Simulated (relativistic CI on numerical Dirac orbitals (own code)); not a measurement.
# Forbidden lines of Fr53+

These numbers are calculated, not measured: Dirac-Coulomb-Breit CI, separate exchange-only KLI orbitals for each configuration, a model potential for QED, unscaled Slater integrals (own radial code, finite nucleus).

CI space (outside the closed core [Ar] 3d10): 4s²4p⁴, 4s4p⁵, 4s²4p³4d, 4p⁶, 4s²4p³4f, 4s4p⁴4d, 4s4p⁴4f, 4s²4p²4d4f, 4p⁵4d, 4s4p³4d², 4p⁵4f, 4s4p³4f², 4p⁴4d4f, 4s²4p³5s, 4s²4p²4f5s, 4s²4p³5p, 4p⁵5s, 4s4p³4d5s, 4s²4p³5d, 4s4p⁴5s, 4s²4p³5f, 4s4p⁴5p, 4s²4p³5g, 4p⁴4f5s, 4s4p⁴5d, 4s4p⁴5f, 4s²4p³6s, 4s²4p²4d², 4s²4p4d³, 4s²4p4d²4f, 4s4p²4d³, 4s4p²4d²4f, 4s²4p4d²5s, 4s²4p²4f², 4s²4p4d4f², 4s²4p4f³, 4s4p²4d4f², 4s4p²4f³, 4s²4p4f²5s, 4s²4p²5s², 4s²4p4d5s², 4s²4p4f5s², 4s4p²4d5s², 4s4p²4f5s². Double excitations out of closed p, d and f shells are left out; levels of such configurations are missing from the list, as are those of other unlisted configurations, and high levels can miss mixing partners. These lack a partner that the ground configuration has and come out too high: 4s²4p³5p, 4s²4p³5d, 4s4p⁴5s, 4s²4p³5f, 4s4p⁴5p.

| λ vac (nm) | Lower | Upper | Type | A (s⁻¹) | log gf |
| --- | --- | --- | --- | --- | --- |
| 4.9758 | 4s²4p⁴ ³P2 [1] | 4s²4p³4d ³F°4 [9] | M2 | 2.43e+04 | -7.09 |
| 5.1800 | 4s²4p³4d ³F°4 [9] | 4s²4p³4d ¹F°3 [40] | M1 | 4.64e+07 | -3.88 |
| 5.2952 | 4s²4p³4d ³D°3 [30] | 4s²4p³4d ³F°4 [114] | M1 | 1.97e+07 | -4.13 |
| 5.3003 | 4s²4p³4d ⁵D°4 [31] | 4s²4p³4d ³F°4 [114] | M1 | 7.43e+07 | -3.55 |
| 5.3188 | 4s²4p⁴ ³P1 [7] | 4s²4p⁴ ³P0 [26] | M1 | 2.19e+08 | -4.03 |
| 5.4222 | 4s²4p⁴ ³P2 [1] | 4s²4p⁴ ¹D2 [8] | E2 | 8.02e+06 | -4.75 |
| 5.4222 | 4s²4p⁴ ³P2 [1] | 4s²4p⁴ ¹D2 [8] | M1 | 5.21e+07 | -3.94 |
| 5.4499 | 4s²4p⁴ ¹D2 [8] | 4s²4p⁴ ³P0 [26] | E2 | 2.37e+07 | -4.98 |
| 5.4579 | 4s²4p³4d ³D°2 [3] | 4s²4p³4d ³G°4 [21] | E2 | 2.25e+06 | -5.04 |
| 5.4756 | 4s²4p³4d ³F°4 [34] | 4s²4p³4d ³F°4 [114] | M1 | 1.21e+07 | -4.31 |
| 5.5109 | 4s²4p³4d ³F°4 [9] | 4s²4p³4d ³G°5 [35] | E2 | 4.67e+06 | -4.63 |
| 5.5109 | 4s²4p³4d ³F°4 [9] | 4s²4p³4d ³G°5 [35] | M1 | 1.66e+07 | -4.08 |
| 5.5257 | 4s²4p³4d ³G°5 [35] | 4s²4p³4d ³F°4 [114] | E2 | 6.34e+06 | -4.58 |
| 5.5257 | 4s²4p³4d ³G°5 [35] | 4s²4p³4d ³F°4 [114] | M1 | 2.15e+07 | -4.05 |
| 5.5585 | 4s²4p⁴ ³P2 [1] | 4s²4p⁴ ³P1 [7] | E2 | 5.34e+06 | -5.13 |
| 5.5585 | 4s²4p⁴ ³P2 [1] | 4s²4p⁴ ³P1 [7] | M1 | 8.49e+07 | -3.93 |
| 5.5616 | 4s²4p³4d ³F°4 [9] | 4s²4p³4d ³F°4 [34] | E2 | 3.16e+06 | -4.88 |
| 5.5616 | 4s²4p³4d ³F°4 [9] | 4s²4p³4d ³F°4 [34] | M1 | 1.11e+07 | -4.33 |
| 5.5865 | 4s²4p³4d ³F°3 [6] | 4s²4p³4d ³G°4 [21] | E2 | 4.89e+06 | -4.69 |
| 5.5865 | 4s²4p³4d ³F°3 [6] | 4s²4p³4d ³G°4 [21] | M1 | 1.58e+07 | -4.18 |
| 5.6843 | 4s²4p³4d ³D°2 [10] | 4s²4p³4d ³F°4 [34] | E2 | 2.92e+06 | -4.90 |
| 5.7084 | 4s²4p⁴ ¹S0 [2] | 4s²4p⁴ ¹D2 [8] | E2 | 1.84e+06 | -5.35 |
| 5.7549 | 4s²4p³4d ³F°4 [9] | 4s²4p³4d ⁵D°4 [31] | M1 | 6.45e+07 | -3.54 |
| 5.8597 | 4s²4p⁴ ¹S0 [2] | 4s²4p⁴ ³P1 [7] | M1 | 3.01e+07 | -4.33 |
| 5.9038 | 4s²4p³4d ¹F°3 [40] | 4s²4p³4d ³F°4 [114] | M1 | 8.68e+06 | -4.39 |
| 6.0105 | 4s²4p³4d ³D°3 [11] | 4s²4p³4d ³G°5 [35] | E2 | 1.66e+06 | -5.00 |
| 6.0709 | 4s²4p³4d ³D°3 [11] | 4s²4p³4d ³F°4 [34] | M1 | 6.87e+06 | -4.47 |
| 6.0768 | 4s²4p⁴ ³P2 [1] | 4s²4p³4d ³P°0 [4] | M2 | 3.12e+00 | -11.76 |
| 6.2587 | 4s²4p³4d ¹F°3 [46] | 4s²4p³4d ³F°4 [114] | M1 | 2.20e+07 | -3.93 |
| 6.3020 | 4s²4p³4d ³D°3 [11] | 4s²4p³4d ⁵D°4 [31] | M1 | 2.73e+07 | -3.84 |
| 26.480 | 4s²4p³4d ³G°4 [21] | 4s²4p³4d ³G°5 [35] | M1 | 5.79e+05 | -4.17 |
| 28.322 | 4s²4p³4d ³F°3 [6] | 4s²4p³4d ³F°4 [9] | M1 | 5.11e+05 | -4.26 |
| 108.13 | 4s²4p⁴ ³P2 [1] | 4s²4p⁴ ¹S0 [2] | E2 | 8.89e+00 | -8.81 |

Terms are leading LS components. Brackets give the number of a level in order of energy, since labels repeat. The list gives strong lines, with weight on those to low levels, among the lowest 400 of 11239 levels, so that lines to higher ones, which can be the strongest, are missing. Levels whose partners in the same complex of configurations lie outside the list can be far off, and so can their lines. Rates are taken at the computed energies, electric ones in the length gauge.

At this charge energies of transitions that change n are usually good to better than 1 %, and those within a shell (Δn = 0) to a few per cent.

LS names give the leading component of a level, which can be under half, so a name can repeat, a term be missing and a line seem to break the LS rules.

Cost: the run behind this took 40 s of wall time on one thread of Arm Neoverse N1. The host was shared with other jobs.
